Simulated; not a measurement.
Question: Coulomb parameter of the 5f shell of the neptunium ion Np2+ in the model configuration [Rn] 5f4 7s1, as a second difference U = [E(n + 0.5) + E(n - 0.5) - 2 E(n)] / (0.5)^2 with all orbitals relaxed. "Bare": the charge of the atom changes with n. "Screened": the 7s shell takes up the change at fixed total charge, which measures U(5f,5f) + U(7s,7s) - 2 U(5f,7s). Calculated with a radial shooting solver on a logarithmic mesh with Libxc functionals: Dirac Kohn-Sham, PBE, spin-unpolarised, spherical densities, finite nucleus; open shells are shared between the two j in proportion to 2j + 1; Fermi nuclear charge, rms radius 5.7436 fm. Estimate both.

Answer: U(bare) = 12.662 eV, U(screened by 7s) = 3.448 eV.

Run times: 5 timed runs behind this needed 0.27 to 0.29 s of wall time each (median 0.28 s), on one thread (processor not recorded).
